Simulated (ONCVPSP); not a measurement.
# Logarithmic derivatives: thulium (Tm), ONCV

Tm (Z = 69), optimised norm-conserving Vanderbilt (ONCV), made with ONCVPSP 4.0.1 (PBE, fully relativistic). Core [Kr] 4d10, reference 4f12 5s2 5p6 (charge +3). Waves: 5s: rc 1.65 bohr, ncon 3, nbas 6, qcut 6.4 1/bohr, 1 projector; 5p: rc 1.55 bohr, ncon 3, nbas 6, qcut 5.1 1/bohr, 2 projectors, debl 0.9 Ha; d scattering state at 0.05 Ha: rc 1.30 bohr, ncon 4, nbas 8, qcut 7.6 1/bohr, 2 projectors, debl 3.1 Ha; 4f: rc 1.25 bohr, ncon 4, nbas 9, qcut 15.9 1/bohr, 2 projectors, debl 2.2 Ha. Local part: polynomial inside 1.00 bohr (lpopt 2, dvloc0 2 Ha). Core correction: Teter function, fcfact 1.5, rcfact 1.05.

Open shells are filled in proportion to 2j + 1.

In the p channel the program set the typed energies aside and used -1.999, 0.250 Ha (j = l + 1/2; the other j can differ).

The phase is arctan(r·R′/R) of the radial function R(r), unwrapped; energies in Ha, scanned from -5 to 5 Ha. A pole is an energy at which the radial function vanishes at the test radius. The pseudo phase is shifted by a multiple of π to meet the all-electron one at the reference energy, and phase errors are pseudo minus all-electron; the curves can meet again beyond the range given. Levels narrower than the energy grid can be missing from the lists of poles.

Problem. For each channel, where are the poles, and over which energies does the pseudopotential scatter like the atom?

Solution.

| channel | radius (bohr) | reference energy (Ha) | poles, all-electron | poles, pseudo | unbroken range about the reference energy with phases within 0.05 rad | phase error 1 Ha above the reference energy (rad) |
| --- | --- | --- | --- | --- | --- | --- |
| s | 1.68 | -3.08 | -2.19 | -2.24, 0.14 | below -1.5 | -0.014 |
| p3/2 | 1.57 | -2.00 | 0.12 | 0.12 | below 4.0 | -0.000 |
| p1/2 | 1.57 | -2.23 | -0.50 | -0.50 | below 3.6 | -0.000 |
| d5/2 | 1.32 | 0.05 | none | none | the whole range | -0.000 |
| d3/2 | 1.32 | 0.05 | none | none | the whole range | -0.001 |
| f7/2 | 1.27 | -1.29 | -0.72 | -0.72 | the whole range | +0.000 |
| f5/2 | 1.27 | -1.34 | -0.79 | -0.79 | the whole range | +0.000 |

Phases in the p3/2 channel:

```json
{"E (Ha)": "-4.96", "all-electron": "1.125", "pseudo": "1.124"}
{"E (Ha)": "-4.72", "all-electron": "1.084", "pseudo": "1.083"}
{"E (Ha)": "-4.48", "all-electron": "1.033", "pseudo": "1.033"}
{"E (Ha)": "-4.24", "all-electron": "0.968", "pseudo": "0.967"}
{"E (Ha)": "-4.00", "all-electron": "0.880", "pseudo": "0.880"}
{"E (Ha)": "-3.76", "all-electron": "0.760", "pseudo": "0.759"}
{"E (Ha)": "-3.52", "all-electron": "0.589", "pseudo": "0.588"}
{"E (Ha)": "-3.28", "all-electron": "0.345", "pseudo": "0.345"}
{"E (Ha)": "-3.04", "all-electron": "0.019", "pseudo": "0.019"}
{"E (Ha)": "-2.80", "all-electron": "-0.346", "pseudo": "-0.347"}
{"E (Ha)": "-2.56", "all-electron": "-0.669", "pseudo": "-0.669"}
{"E (Ha)": "-2.32", "all-electron": "-0.909", "pseudo": "-0.909"}
{"E (Ha)": "-2.08", "all-electron": "-1.078", "pseudo": "-1.078"}
{"E (Ha)": "-1.84", "all-electron": "-1.198", "pseudo": "-1.198"}
{"E (Ha)": "-1.60", "all-electron": "-1.286", "pseudo": "-1.286"}
{"E (Ha)": "-1.36", "all-electron": "-1.353", "pseudo": "-1.353"}
{"E (Ha)": "-1.12", "all-electron": "-1.405", "pseudo": "-1.405"}
{"E (Ha)": "-0.88", "all-electron": "-1.448", "pseudo": "-1.448"}
{"E (Ha)": "-0.64", "all-electron": "-1.484", "pseudo": "-1.484"}
{"E (Ha)": "-0.40", "all-electron": "-1.515", "pseudo": "-1.515"}
{"E (Ha)": "-0.16", "all-electron": "-1.542", "pseudo": "-1.542"}
{"E (Ha)": "0.08", "all-electron": "-1.567", "pseudo": "-1.567"}
{"E (Ha)": "0.32", "all-electron": "-1.589", "pseudo": "-1.589"}
{"E (Ha)": "0.56", "all-electron": "-1.611", "pseudo": "-1.611"}
{"E (Ha)": "0.80", "all-electron": "-1.632", "pseudo": "-1.632"}
{"E (Ha)": "1.04", "all-electron": "-1.652", "pseudo": "-1.652"}
{"E (Ha)": "1.28", "all-electron": "-1.672", "pseudo": "-1.673"}
{"E (Ha)": "1.52", "all-electron": "-1.693", "pseudo": "-1.694"}
{"E (Ha)": "1.76", "all-electron": "-1.715", "pseudo": "-1.716"}
{"E (Ha)": "2.00", "all-electron": "-1.739", "pseudo": "-1.739"}
{"E (Ha)": "2.24", "all-electron": "-1.764", "pseudo": "-1.766"}
{"E (Ha)": "2.48", "all-electron": "-1.793", "pseudo": "-1.795"}
{"E (Ha)": "2.72", "all-electron": "-1.826", "pseudo": "-1.829"}
{"E (Ha)": "2.96", "all-electron": "-1.865", "pseudo": "-1.870"}
{"E (Ha)": "3.20", "all-electron": "-1.912", "pseudo": "-1.921"}
{"E (Ha)": "3.44", "all-electron": "-1.970", "pseudo": "-1.985"}
{"E (Ha)": "3.68", "all-electron": "-2.046", "pseudo": "-2.071"}
{"E (Ha)": "3.92", "all-electron": "-2.148", "pseudo": "-2.192"}
{"E (Ha)": "4.16", "all-electron": "-2.290", "pseudo": "-2.369"}
{"E (Ha)": "4.40", "all-electron": "-2.494", "pseudo": "-2.636"}
{"E (Ha)": "4.64", "all-electron": "-2.782", "pseudo": "-3.015"}
{"E (Ha)": "4.88", "all-electron": "-3.146", "pseudo": "-3.440"}
```

Cost: the ONCVPSP run behind this took 8.6 s of wall time on one thread (processor not recorded).
